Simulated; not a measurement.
Program: an electronic-structure code.

Input file:

```yaml
crystal:
  periodic: [false, false, false]
  atoms:
    - { symbol: Ge, position_ang: [-0.15714, 0.105847, -0.012478] }
    - { symbol: O, position_ang: [-0.482215, 0.21282, 1.696543] }
    - { symbol: H, position_ang: [-0.209204, -0.564176, 2.198815] }
    - { symbol: F, position_ang: [1.526693, -0.177679, -0.257641] }
    - { symbol: H, position_ang: [-0.625593, 1.352727, -0.737661] }
    - { symbol: F, position_ang: [-0.899141, -1.317038, -0.645477] }
basis:
  gaussian: { orbitals: def2-SVP }
hamiltonian:
  xc: pbe0
md:
  timestep: 0.5
  n_steps: 25
  ensemble: nvt_langevin
  temperature: 50.0
  initial_velocities: maxwell_boltzmann
  seed: 226973
  temperature_schedule: [{ n_steps: 500, end_temperature: 100.0 }]
```

Launched with:

```bash
$ dft run input.yaml --threads 2 --pin off --max-ram 3072MiB --backend cpu --events-out ev --progress --plain --runs-dir out
```

What happens when this is run?

The program refused the input.

```
Error: invalid value for `md.temperature_schedule`: takes 500 steps (the sum of its n_steps), more than the run's md.n_steps: 25 — raise that, or shorten the schedule
```

The PBE0/def2-SVP dynamics run behind this (6 atoms in its input) lasted 0.04 s of wall time on 2 threads of AMD EPYC 7R43 (Zen 3). The host was shared with other jobs. The program was a development build.
